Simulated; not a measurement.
Reactions of `CC(C)CO`.

Calculated with an electronic-structure code (gas phase, PBE0-D4/def2-TZVP geometries, no zero-point term in ΔE). CCSD(T)/CBS adds triple-zeta CCSD(T) − MP2 to the extrapolated MP2 energy (def2 sets, frozen cores). This one scheme is used for every species. Functionals use def2-TZVPP. B3LYP here is the variant with VWN-RPA as its local correlation; programs differ in this. def2 core potentials past Kr. For Ge, In, Se, Te outer-core shells are correlated without core-valence functions, which leaves a few kJ/mol of doubt a bond. Scalar relativity is left out up to krypton. Each species was taken in one conformer, which may not be the lowest.

| reaction | ωB97M-V (kJ/mol) | B3LYP-D4 (kJ/mol) | MP2/CBS(def2) (kJ/mol) | ωB97X-V (kJ/mol) | CCSD(T)/CBS(def2) (kJ/mol) |
| --- | --- | --- | --- | --- | --- |
| `CC(C)CO` + `C[Se]C=N` → `C/N=C\[Se]C` + `CCCO` | 18 | 10 | 14 | 16 | 15 |
| `CC(C)CO` + `[NH2][In]([Cl])[Cl]` → `C[NH][In]([Cl])[Cl]` + `CCCO` | 50 | 44 | 52 | 47 | 49 |
| `CC(C)CO` + `C[SeH]` → `C[Se]CO` + propane | 2 | -5 | -2 | 2 | 1 |
| `CC(C)CO` + `OB(O)[TeH]` → `CC(C)[Te]B(O)O` + CH₃OH | 7 | -1 | -13 | 7 | -4 |
| `CC(C)CO` + `[NH2][GeH2][F]` → `C[NH][GeH2][F]` + `CCCO` | 47 | 41 | 51 | 44 | 47 |
| `CC(C)CO` + `O=CO` → `CC(C)CC(=O)O` + H₂O | -72 | -67 | -85 | -70 | -79 |
| `CC(C)CO` + `NC[SeH]` → `CNC[SeH]` + `CCCO` | 32 | 27 | 35 | 29 | 33 |
| `CC(C)CO` + HCl → `CC(C)CCl` + H₂O | -27 | -27 | -41 | -25 | -33 |
| `CC(C)CO` + `[SiH3]S` → `CC(C)S[SiH3]` + CH₃OH | 22 | 15 | 14 | 22 | 19 |
| `CC(C)CO` + H₂Se → `OC[SeH]` + propane | 15 | 7 | 13 | 15 | 15 |

Largest T1 diagnostic: 0.016, for `O=CO`.

Wall times of runs on species here (2 to 17 atoms): PBE0-D4/def2-TZVPP single point (25 runs), 0.2 to 7 s each on 2 to 4 threads, plus one NVIDIA H100 GPU for 3 of the runs; PBE0-D4/def2-TZVP vibrational analysis (19 runs), 0.8 s to 5 min each on 2 to 4 threads, plus one NVIDIA H100 GPU for one of the runs. They ran on various AMD EPYC, Arm Neoverse and Intel Xeon processors (where recorded). Some hosts and some GPUs were shared, so the times are rough. The program was a development build.
